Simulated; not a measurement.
Reactions of Ge₂H₆O, SMILES `[GeH3][O][GeH3]`.

Calculated with an electronic-structure code (gas phase, PBE0-D4/def2-TZVP geometries, no zero-point term in ΔE). CCSD(T)/CBS is the MP2 limit (def2-TZVPP, def2-QZVPP) plus CCSD(T) − MP2 in def2-TZVPP, frozen cores. Functionals use def2-TZVPP. For Br, Ge, Se outer-core shells are correlated without core-valence functions, which leaves a few kJ/mol of doubt a bond. Scalar relativity is left out up to krypton. One conformer a species, not always the lowest.

```csv
reaction,ωB97X-V (kcal/mol),HF/CBS(def2) (kcal/mol),CCSD(T)/CBS(def2) (kcal/mol)
`[GeH3][O][GeH3]` + `C=C([SiH3])[SeH]` → `C=[C]([GeH3])[SeH]` + `[SiH3][O][GeH3]`,-13.0,-14.4,-14.1
`[GeH3][O][GeH3]` + `NC1=C[SiH2]1` → `[GeH3][NH]C1=C[SiH2]1` + `[OH][GeH3]`,5.8,8.2,4.6
`[GeH3][O][GeH3]` + `C[CH2][Ge][F]` → `[F][GeH2][O][GeH3]` + `C[CH2][GeH]`,11.0,7.5,10.6
`[GeH3][O][GeH3]` + `ClB1C[SiH2]1` → `ClB1C[SiH]1[GeH3]` + `[OH][GeH3]`,1.9,7.3,0.7
`[GeH3][O][GeH3]` + `[CH3][GeH2][F]` → `[F][GeH2][GeH3]` + `C[O][GeH3]`,22.6,25.6,24.1
`[GeH3][O][GeH3]` + `O[SiH2]C=S` → `S=[CH][GeH3]` + `O[SiH2][O][GeH3]`,-16.9,-18.9,-18.1
`[GeH3][O][GeH3]` + `O[SiH](Cl)Br` → `[GeH3][Br]` + `O[SiH](Cl)[O][GeH3]`,-20.8,-24.4,-20.3
`[GeH3][O][GeH3]` + `CSCO` → `OC[S][GeH3]` + `C[O][GeH3]`,11.1,12.7,11.4
`[GeH3][O][GeH3]` + `C=CN[SiH2]Cl` → `C=C[N]([GeH3])[SiH2]Cl` + `[OH][GeH3]`,6.1,11.3,4.3
`[GeH3][O][GeH3]` + `OCBCl` → `OC[B](Cl)[GeH3]` + `[OH][GeH3]`,11.0,17.1,9.9
```

Largest T1 diagnostic: 0.015, for `O[SiH2]C=S`.

Wall-clock times of runs on species here (5 to 14 atoms): PBE0-D4/def2-TZVPP single point (27 runs), 0.4 to 9 s each on 2 to 4 threads, plus one NVIDIA H100 GPU for one of the runs; PBE0-D4/def2-TZVP vibrational analysis (19 runs), 11 s to 4 min each on 2 to 4 threads. They ran on various AMD EPYC, Arm Neoverse and Intel Xeon processors (where recorded). Some hosts and some GPUs were shared with other jobs. The program was a development build.
